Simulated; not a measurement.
Caution: the highest occupied level lies above zero, a sign of self-interaction error and of too few diffuse functions. This triplet is an excited state, 0.66 eV above the relaxed singlet at the level frozen-core CCSD(T)/aug-cc-pVTZ.

A geometry relaxed with PBE0-D3(BJ)/def2-TZVPD, charge -1, multiplicity 3:

```xyz
4

B     -0.8356     0.2440     0.3175
S      0.8528     0.5729    -0.3185
H     -1.6724    -0.4294    -0.2382
H      1.6552    -0.3875     0.2392
```

Write the SMILES of this molecule.

`[BH-]S`
